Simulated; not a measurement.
A set of 12 reactions (ligand exchange), with CCSD(T)/CBS values in kJ/mol:

```csv
reaction,ΔE
`[CH3][AlH][SnH2][SiH3]` + `[OH][AlH2]` → `[AlH2][O][SnH2][SiH3]` + `[CH3][AlH2]`,22.2
`C[O][AlH][SH]` + CH₃OH → `C[O][AlH][O]C` + H₂S,-17.5
`[CH3][W]([F])(=[S])=[S]` + NH₃ → `[CH3][W]([NH2])(=[S])=[S]` + H–F,27.6
`CB[SiH](F)F` + `N[SiH](Cl)Cl` → `F[SiH](F)N[SiH](Cl)Cl` + `BC`,-106.4
`[CH3][AlH][SiH2]S` + HBr → `[CH3][AlH][SiH2]Br` + H₂S,-44.4
`F[SiH]1[O][GeH2]1` + HCl → `Cl[SiH]1[O][GeH2]1` + H–F,38.2
`OB(F)Br` + NH₃ → `NB(F)Br` + H₂O,11.7
`C[Si]N` + CH₃OH → `CO[Si]C` + NH₃,-22.7
`C=C[SiH2]O[SiH2]F` + `S[SiH](Cl)Cl` → `C=C[SiH2]S[SiH](Cl)Cl` + `O[SiH2]F`,36.0
`C=[N][GaH2]` + `CNC` → `C[N](C)[GaH2]` + `C=N`,-31.7
`[CH3][AlH][GeH2][CH3]` + `C=N` → `C=[N][GeH2][CH3]` + `[CH3][AlH2]`,21.8
`[F][Ge]1([SiH3])[BH][CH2]1` + `[OH][Mg][N]([SiH3])[SiH3]` → `[SiH3][O][Mg][N]([SiH3])[SiH3]` + `[F][GeH]1[BH][CH2]1`,-98.5
```

Gas-phase electronic energies from the program, PBE0-D4/def2-TZVP geometries. CCSD(T)/CBS is the MP2 limit (def2-TZVPP, def2-QZVPP) plus CCSD(T) − MP2 in def2-TZVPP, frozen cores. This one scheme is used for every species. DFT in def2-TZVPP. B3LYP here is the variant with VWN-RPA as its local correlation; programs differ in this. Elements past krypton have def2 core potentials. For Br, Ga, Ge, Mg, Sn, W outer-core shells are correlated without core-valence functions, which leaves a few kJ/mol of doubt a bond. Scalar relativity is left out up to krypton. One conformer a species, not always the lowest. Close contacts that the SMILES don't draw, and that count in the energies: Br···Al 2.67 Å in `[CH3][AlH][SiH2]Br`.

Problem. Give the mean, mean absolute and largest difference (level minus CCSD(T)/CBS, kJ/mol) for: PBE-D4, ωB97X-V, ωB97M-V, PBE, r2SCAN, B3LYP, HF/def2-TZVPP, MP2/def2-TZVPP, SCS-MP2/def2-TZVPP, CCSD(T)/def2-TZVPP, SCS-MP2/def2-QZVPP, HF/CBS(def2), MP2/CBS(def2), CCSD/CBS(def2). (Estimate.)

Solution. The calculation gave: 
| level | mean | mean absolute | largest |
| --- | --- | --- | --- |
| PBE-D4 | 6.4 | 9.9 | 25.7 |
| ωB97X-V | 2.5 | 4.6 | 15.1 |
| ωB97M-V | 1.1 | 3.6 | 12.3 |
| PBE | 9.0 | 10.3 | 24.3 |
| r2SCAN | 4.8 | 5.1 | 20.0 |
| B3LYP | 6.4 | 7.7 | 20.8 |
| HF/def2-TZVPP | 2.8 | 14.3 | 34.0 |
| MP2/def2-TZVPP | -2.9 | 3.3 | -9.6 |
| SCS-MP2/def2-TZVPP | -2.0 | 4.6 | -11.4 |
| CCSD(T)/def2-TZVPP | 0.5 | 1.8 | 4.4 |
| SCS-MP2/def2-QZVPP | -2.3 | 4.3 | -10.8 |
| HF/CBS(def2) | 2.4 | 15.9 | 37.1 |
| MP2/CBS(def2) | -3.4 | 3.7 | -8.4 |
| CCSD/CBS(def2) | 0.8 | 1.8 | 6.6 |

The largest T1 diagnostic in the set is 0.022, for `[CH3][W]([F])(=[S])=[S]` (customary mark 0.02).

CCSD(T)/CBS is a level of theory with its own doubt, and the functionals carry their triple-zeta basis error, so these figures describe this set and don't rank the functionals.

Wall times of runs on species here (2 to 15 atoms): PBE-D4/def2-TZVPP single point (41 runs), 0.2 to 4.8 s each on 2 to 4 threads, plus one NVIDIA H100 GPU for 4 of the runs; wB97X-V/def2-TZVPP single point (41 runs), 0.4 to 17 s each on 2 to 4 threads, plus one NVIDIA H100 GPU for 4 of the runs; MP2/def2-QZVPP single point (28 runs), 3.2 to 43 s each on 2 to 4 threads, plus one NVIDIA H100 GPU for 3 of the runs; PBE0-D4/def2-TZVP vibrational analysis (33 runs), 0.8 s to 3.3 min each on 2 to 4 threads, plus one NVIDIA H100 GPU for 2 of the runs. They ran on various AMD EPYC, Arm Neoverse and Intel Xeon processors (where recorded). Some hosts and some GPUs were shared with other jobs. The program was a development build.
